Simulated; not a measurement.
An input meant for BCl3⁺ (charge 1, doublet; atoms displaced at random, 0.08 Å in each coordinate).

```yaml
crystal:
  periodic: [false, false, false]
  atoms:
    - {symbol: B, position_ang: [0.097299, 0.029044, -0.068455]}
    - {symbol: Cl, position_ang: [1.761200, 0.033111, -0.072798]}
    - {symbol: Cl, position_ang: [-0.966722, 1.610614, -0.130833]}
    - {symbol: Cl, position_ang: [-0.875809, -1.498684, 0.117900]}
basis:
  gaussian: {orbitals: cc-pVTZ-DK, final_grid: {core_spheres: 5, valence_spheres: 4, degree: 11}}
total_charge: 1
magnetization: {spin_polarized: true, initial_magnetization: 1}
hamiltonian: {xc: {name: HF}}
correlation: {method: mp2, frozen_orbitals: {B: 0}}
output: {forces: true}
```

```sh
$ dft run in.yaml --threads 2 --pin off --events-out ev --progress --plain --max-ram 4352MiB
```

Shortened log:

```
Functional definition: HF
Error: "frozen_orbitals" has no count for Cl
```

In this input frozen orbitals are typed for one element alone, and the program wants a count for each (the count typed has to fit that element's core, too). The input was rejected before any iteration.

Timing: the calculation behind this (4 atoms in its input) lasted 0.1 s of wall time on 2 threads of Intel Xeon Platinum 8259CL. The host was shared, so the time is rough. The program was a development build.
